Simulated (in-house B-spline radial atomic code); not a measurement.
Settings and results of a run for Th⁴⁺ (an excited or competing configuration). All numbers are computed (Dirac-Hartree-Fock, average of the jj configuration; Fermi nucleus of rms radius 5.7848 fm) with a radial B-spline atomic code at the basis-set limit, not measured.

In the input, a minus or plus after the letter marks the j = l - 1/2 or j = l + 1/2 subshell.

Command:
```bash
python run_scf.py task.json out
```
Settings (nuclear radius in fm, mass in u):
```
Z                90
configuration    1s2 2s2 2p6 3s2 3p6 3d10 4s2 4p6 4d10 4f14 5s2 5p6 5d10 6s1 6p6 8f-1
hamiltonian      dirac
method           hf
spin_polarised   False
nucleus          fermi
rms_radius       5.7848
atomic_mass      232.03805
speed_of_light   137.035999084
```

Output (hartree, bohr):
```
 radial grid: 80 intervals, B-splines of order 8, outer radius 60 bohr

 iter        energy (Eh)    residual
    1      -26500.450871    1.56e+00
    2      -26505.153648    1.14e-01
    3      -26505.347869    4.00e-02
    4      -26505.373917    1.64e-02
    5      -26505.378509    3.88e-03
    6      -26505.378734    5.29e-04
    7      -26505.378738    2.01e-04
    8      -26505.378738    1.19e-05
    9      -26505.378738    2.86e-07

 total energy                    -26505.37874
 kinetic                           32035.0888
 electron-nucleus                 -67872.3371
 electron-electron                  9331.8695

 first-order corrections (not in the total)
   Gaunt                            38.7831
   retardation                      -4.0971
   frequency dependence             -0.9006
   self-energy                      30.8223
   Uehling                          -7.4311
   Wichmann-Kroll                    0.3857
   recoil                            0.0361

 orbital      occ     eigenvalue          <r>       <r^2>       <1/r>       r_max    small
 1s1/2      2.000     -4060.1347    0.0141041 0.000278625     117.798    0.008454  1.21e-01
 2s1/2      2.000      -760.2511    0.0584468  0.00411736     29.6545     0.05018  2.84e-02
 2p1/2      2.000      -731.6018    0.0475269  0.00285729     29.5685     0.03607  2.85e-02
 2p3/2      4.000      -605.2901    0.0574421  0.00402204     22.2037     0.04471  2.43e-02
 3s1/2      2.000      -194.8031     0.151929   0.0265766     10.8262      0.1414  9.73e-03
 3p1/2      2.000      -181.8335     0.143061   0.0239818     10.7224      0.1312  9.67e-03
 3p3/2      4.000      -152.5913     0.160868   0.0301025     8.78756      0.1483  8.46e-03
 3d3/2      4.000      -132.0069      0.13914   0.0227277     8.66996      0.1145  8.32e-03
 3d5/2      6.000      -126.0542     0.144438   0.0243646     8.26973      0.1191  8.01e-03
 4s1/2      2.000       -51.8781     0.331339    0.123998     4.62036      0.3154  3.47e-03
 4p1/2      2.000       -46.0387      0.33034    0.124236     4.51008      0.3119  3.37e-03
 4p3/2      4.000       -38.4045     0.364845    0.151236     3.86773      0.3447  2.94e-03
 4d3/2      4.000       -29.0128     0.363132    0.151982     3.67831      0.3334  2.72e-03
 4d5/2      6.000       -27.5898      0.37382     0.16082     3.53889      0.3432  2.61e-03
 4f5/2      6.000       -15.2234     0.366825    0.157867     3.24918      0.2949  2.25e-03
 4f7/2      8.000       -14.8649     0.372202    0.162376     3.19683      0.2993  2.20e-03
 5s1/2      2.000       -13.2272     0.702677    0.551262      2.0035      0.6633  1.05e-03
 5p1/2      2.000       -10.9179     0.731987    0.600726     1.89953       0.684  9.67e-04
 5p3/2      4.000        -9.1684     0.805323    0.726532     1.67242      0.7518  8.29e-04
 5d3/2      4.000        -5.6330     0.908649    0.935618     1.45197      0.8189  6.50e-04
 5d5/2      6.000        -5.3666     0.935659    0.991566     1.40138      0.8426  6.16e-04
 6s1/2      1.000        -3.6561      1.51624     2.55513    0.872693       1.414  2.71e-04
 6p1/2      2.000        -2.8009      1.65628     3.05508    0.790668       1.527  2.28e-04
 6p3/2      4.000        -2.4523      1.82546     3.70315    0.702617       1.685  1.88e-04
 8f5/2      1.000        -0.3179      10.6504     127.907    0.133738       11.65  1.64e-05
```

Run time, properties included: 1.8 s on 1 thread of Arm Neoverse V1 (shared host).

For the Dirac Hamiltonian the kinetic term is c α·p + (β - 1)c².
